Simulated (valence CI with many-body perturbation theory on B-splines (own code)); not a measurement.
Rf⁶³⁺: calculated level list

Level of theory: relativistic CI+MBPT: five valence electrons over a frozen Dirac-Fock core [Kr], radial functions for each j: 7 s, 7 p, 8 d, 6 f, 4 g, 1 h, with the one-electron correlation potential Σ1, the two-electron term Σ2, the three-electron term Σ3, Breit, model QED; selected CI, second order for the rest, scaled by the run's own slope (own B-spline code, finite nucleus).

No measured spectrum was set against this ion. As an estimate, large intervals hold to a few tenths of a per cent, small ones and those within an open d or f shell to about a per cent. Among the levels kept, up to 320 cm⁻¹ of a level comes from second order outside the variational space, and about a tenth of that is noise between levels of different J, which matters for small intervals. The list stops below the first excitations out of the core. Only levels of the ground parity were solved; by the run's estimate the other parity begins above the list, which can be wrong where configurations are misplaced.

Levels 1 to 22 of 22, with energies above the lowest level, (4d3/2^4 4d5/2) J=5/2. "Leading %" is the weight of the configuration and term that name the level; weights of strongly mixed levels are sums over their largest components and can fall short, so below about 35 % the name and the second component can differ from the true leading terms, or belong to a minority configuration. In the jj column 3d3/2^4 stands for four electrons in 3d with j = 3/2. Lifetimes count E1, E2, E3, M1 and M2 decay at the calculated energies, and are blank where another channel may lead or the interval is too uncertain; long ones can be off by a factor of two.

| No. | Configuration | Term | J | E (cm⁻¹) | Leading % | Lifetime | Second component | Leading jj |
| --- | --- | --- | --- | --- | --- | --- | --- | --- |
| 1 | 4d5 | 2D | 5/2 | 0 | 28 |  | 22 % 4d5 4P | 4d3/2^4 4d5/2 (99 %) |
| 2 | 4d5 | 6S | 5/2 | 800450 | 28 | 68.5 ns | 25 % 4d5 4P | 4d3/2^3 4d5/2^2 (99 %) |
| 3 | 4d5 | 4G | 7/2 | 856900 | 29 | 158 ns | 26 % 4d5 2F | 4d3/2^3 4d5/2^2 (100 %) |
| 4 | 4d5 | 4D | 3/2 | 866770 | 37 | 78.2 ns | 25 % 4d5 4P | 4d3/2^3 4d5/2^2 (100 %) |
| 5 | 4d5 | 2H | 11/2 | 867970 | 48 |  | 27 % 4d5 4G | 4d3/2^3 4d5/2^2 (100 %) |
| 6 | 4d5 | 2G | 9/2 | 894880 | 38 | 92.8 μs | 23 % 4d5 4F | 4d3/2^3 4d5/2^2 (99 %) |
| 7 | 4d5 | 2D | 5/2 | 915370 | 42 | 6.04 μs | 22 % 4d5 2F | 4d3/2^3 4d5/2^2 (99 %) |
| 8 | 4d5 | 2F | 7/2 | 934690 | 40 | 3.90 μs | 38 % 4d5 2G | 4d3/2^3 4d5/2^2 (99 %) |
| 9 | 4d5 | 2S | 1/2 | 941080 | 37 | 26.8 μs | 30 % 4d5 4P | 4d3/2^3 4d5/2^2 (98 %) |
| 10 | 4d5 | 2D | 3/2 | 1033000 | 68 | 1.41 μs | 15 % 4d5 4F | 4d3/2^3 4d5/2^2 (98 %) |
| 11 | 4d5 | 6S | 5/2 | 1649800 | 40 | 37.9 ns | 25 % 4d5 4G | 4d3/2^2 4d5/2^3 (99 %) |
| 12 | 4d5 | 4D | 7/2 | 1697600 | 52 | 64.1 ns | 43 % 4d5 4G | 4d3/2^2 4d5/2^3 (100 %) |
| 13 | 4d5 | 4G | 11/2 | 1703400 | 52 | 95.9 ns | 48 % 4d5 2I | 4d3/2^2 4d5/2^3 (100 %) |
| 14 | 4d5 | 4G | 9/2 | 1711400 | 66 | 95.7 ns | 34 % 4d5 2G | 4d3/2^2 4d5/2^3 (99 %) |
| 15 | 4d5 | 2I | 13/2 | 1732900 | 100 | 495 ns |  | 4d3/2^2 4d5/2^3 (100 %) |
| 16 | 4d5 | 4D | 1/2 | 1734000 | 79 | 51.0 ns | 19 % 4d5 2S | 4d3/2^2 4d5/2^3 (99 %) |
| 17 | 4d5 | 4P | 3/2 | 1743700 | 54 | 41.7 ns | 36 % 4d5 4F | 4d3/2^2 4d5/2^3 (99 %) |
| 18 | 4d5 | 2F | 5/2 | 1747200 | 42 | 71.0 ns | 34 % 4d5 4D | 4d3/2^2 4d5/2^3 (99 %) |
| 19 | 4d5 | 2H | 9/2 | 1777600 | 52 | 67.4 ns | 47 % 4d5 4F | 4d3/2^2 4d5/2^3 (100 %) |
| 20 | 4d5 | 2G | 7/2 | 1788400 | 61 | 203 ns | 36 % 4d5 2F | 4d3/2^2 4d5/2^3 (100 %) |
| 21 | 4d5 | 2D | 3/2 | 1795700 | 81 | 157 ns | 19 % 4d5 4D | 4d3/2^2 4d5/2^3 (98 %) |
| 22 | 4d5 | 4F | 5/2 | 1796400 | 66 | 59.6 ns | 26 % 4d5 2D | 4d3/2^2 4d5/2^3 (99 %) |

The ionisation energy to 4d4 3P_0 of the next ion comes out as 4289.2 eV (NIST: 4287 ± 19 eV (theoretical)). All 22 levels together are meant to be complete up to 1818700 cm⁻¹.

Cost: the run behind this took 92 s on one thread of Arm Neoverse V1. The host was shared, so the time is rough.
